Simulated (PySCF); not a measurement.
Question: Give a PBE0-D3(BJ)/def2-SVP geometry of RuCp(CO)2(SnMe3) (`[CH3][Sn]([CH3])([CH3])[Ru+]1234(<-[C-]#[O+])(<-[C-]#[O+])<-[cH]5[cH]->1[cH]->2[cH-]->3[cH]->45`). (Singlet state.)

Answer: 
```
atom  x, y, z in Å
Ru1    0.688    1.028    0.546
C2    -0.492   -0.027    2.163
C3    -0.779    1.366    2.219
C4     0.434    2.059    2.542
C5     1.466    1.094    2.664
C6     0.900   -0.200    2.420
H7    -1.214   -0.822    1.984
H8    -1.756    1.823    2.075
H9     0.540    3.134    2.678
H10    2.508    1.297    2.906
H11    1.428   -1.150    2.461
C12    2.248    0.733   -0.402
O13    3.235    0.549   -0.966
C14    0.142    2.291   -0.690
O15   -0.215    3.092   -1.435
Sn16  -0.377   -0.714   -1.138
C17    0.274   -0.427   -3.178
C18    0.167   -2.719   -0.529
C19   -2.536   -0.546   -1.101
H20   -0.183   -1.182   -3.834
H21    1.368   -0.515   -3.244
H22   -0.019    0.573   -3.531
H23    1.261   -2.827   -0.533
H24   -0.202   -2.932    0.486
H25   -0.264   -3.459   -1.220
H26   -2.927   -0.736   -0.090
H27   -2.836    0.466   -1.407
H28   -2.987   -1.273   -1.793
```

Orientation and origin are arbitrary. Atoms count from 1 in this order. Ru1 (ruthenium bonded to 7 C and Sn) has angles from 36.6° to 163.1°. The 7 C–Ru bonds span 1.850 Å (Ru1–C12) to 2.263 Å (Ru1–C2), a spread of 0.413 Å. Sn16 (tin bonded to 3 C and Ru) is distorted tetrahedral (angles from 107.8° to 113.1°).

Bonds between heavy atoms (Å): Ru1–C2 2.263, Ru1–C3 2.250, Ru1–C4 2.261, Ru1–C5 2.256, Ru1–C6 2.249, Ru1–C12 1.850, Ru1–C14 1.850, Ru1–Sn16 2.646, C2–C3 1.423, C2–C6 1.426, C3–C4 1.434, C4–C5 1.418, C5–C6 1.433, C12–O13 1.151, C14–O15 1.151, Sn16–C17 2.161, Sn16–C18 2.165, Sn16–C19 2.166.

Computed, not measured: PBE0-D3(BJ)/def2-SVP geometry optimisation, gas phase, def2 core potentials past Kr in PySCF 2.14.0.

Point group: C1 (no symmetry element, even within 0.4 Å). Not checked by PBE0-D3(BJ)/def2-SVP frequencies. Torsions: Ru1–C2–C3–Ru1 0°, Ru1–C2–C6–Ru1 0°, Ru1–C3–C4–Ru1 0°, Ru1–C4–C5–Ru1 0°, Ru1–C5–C6–Ru1 0°.

The run took 17 min wall, 37 min CPU on Intel Xeon Platinum 8375C at 2.90 GHz, 2 threads, no GPU, shared host with 128 logical CPUs at a one-minute load of 64, and the process peaked at 2.8 GiB of memory. These figures are those of the optimisation.
